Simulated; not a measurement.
A set of 12 reactions (silylene extrusion), with CCSD(T)/CBS values in kJ/mol:

```csv
reaction,ΔE
`CO[SiH](C)[SeH]` → `C[SeH]` + `CO[SiH]`,311.4
`N=C(F)[SiH](F)[SiH3]` → `N=C(F)[SiH3]` + `F[SiH]`,205.7
`O[SiH2]C(O)O` → `OCO` + `O[SiH]`,163.3
`[SiH3]C1[SiH2][Te]1` → `C1[SiH2][Te]1` + `[SiH2]`,256.3
`CO[SiH](C#N)OC` → `COC#N` + `CO[SiH]`,409.8
`[SiH3]CC=S` → `CC=S` + `[SiH2]`,236.7
`N[Si@@H]1[SiH2][C@H]1[SiH3]` → `N[SiH]1C[SiH2]1` + `[SiH2]`,265.5
`BB(C)[SiH2]F` → `BBC` + `F[SiH]`,194.0
`[SiH3]/C=C/I` → `C=CI` + `[SiH2]`,241.6
`Cl[SiH2][S][GeH2][Cl]` → `[SH][GeH2][Cl]` + `[SiH]Cl`,265.4
`CO[SiH](C)O` → CH₃OH + `C[Si]O`,299.8
`C[SiH2]N[SiH3]` → `CN[SiH3]` + `[SiH2]`,378.9
```

Program: an electronic-structure code. Geometries: PBE0-D4/def2-TZVP. ΔE: electronic, gas phase. CCSD(T)/CBS adds triple-zeta CCSD(T) − MP2 to the extrapolated MP2 energy (def2 sets, frozen cores). This one scheme is used for every species. Functionals use def2-TZVPP. B3LYP here is the variant with VWN-RPA as its local correlation; programs differ in this. def2 core potentials past Kr. For Ge, I, Se, Te outer-core shells are correlated without core-valence functions, which leaves a few kJ/mol of doubt a bond. Scalar relativity is left out up to krypton. Each species was taken in one conformer, which may not be the lowest.

Q: Give the mean, mean absolute and largest difference (level minus CCSD(T)/CBS, kJ/mol) for: r2SCAN-D4, PBE0-D4, B3LYP-D4, ωB97X-V, ωB97M-V, B2PLYP, PBE, HF/def2-TZVPP, SCS-MP2/def2-TZVPP, CCSD(T)/def2-TZVPP, HF/def2-QZVPP, MP2/def2-QZVPP, HF/CBS(def2), CCSD/CBS(def2). (Best estimate.)

A: The calculation gave: 
```
             level   mean  mean absolute  largest
         r2SCAN-D4   16.3           17.1     25.6
           PBE0-D4    7.1           10.4    -19.9
          B3LYP-D4   -8.6            8.6    -23.9
           ωB97X-V    6.0            7.1     10.8
           ωB97M-V   -8.1            8.1    -15.8
            B2PLYP  -10.1           10.1    -18.1
               PBE  -15.3           15.7    -55.1
     HF/def2-TZVPP  -18.6           19.5    -29.0
SCS-MP2/def2-TZVPP   -0.2            2.8     -7.7
CCSD(T)/def2-TZVPP   -7.5            7.5    -12.4
     HF/def2-QZVPP  -18.2           19.2    -28.0
    MP2/def2-QZVPP   17.1           17.1     22.0
      HF/CBS(def2)  -18.1           19.2    -27.9
    CCSD/CBS(def2)   -3.5            3.9     -6.2
```

The largest T1 diagnostic in the set is 0.016, for `O[SiH]` (customary mark 0.02).

CCSD(T)/CBS is a level of theory with its own doubt, and the functionals carry their triple-zeta basis error, so these figures describe this set and don't rank the functionals.

Wall times of runs on species here (3 to 14 atoms): PBE0-D4/def2-TZVPP single point (30 runs), 0.25 to 15 s each on 2 to 4 threads, plus one NVIDIA H100 GPU for 4 of the runs; CCSD(T)/def2-QZVPP single point (7 runs), 2.1 to 87 s each on 2 to 4 threads, plus one NVIDIA H100 GPU for 2 of the runs; MP2/def2-QZVPP single point (23 runs), 5.5 to 35 s each on 2 to 4 threads, plus one NVIDIA H100 GPU for 4 of the runs; PBE0-D4/def2-TZVP vibrational analysis (20 runs), 0.9 s to 3.3 min each on 2 to 4 threads. They ran on various AMD EPYC, Arm Neoverse and Intel Xeon processors (where recorded). Some hosts and some GPUs were shared with other jobs. The program was a development build.
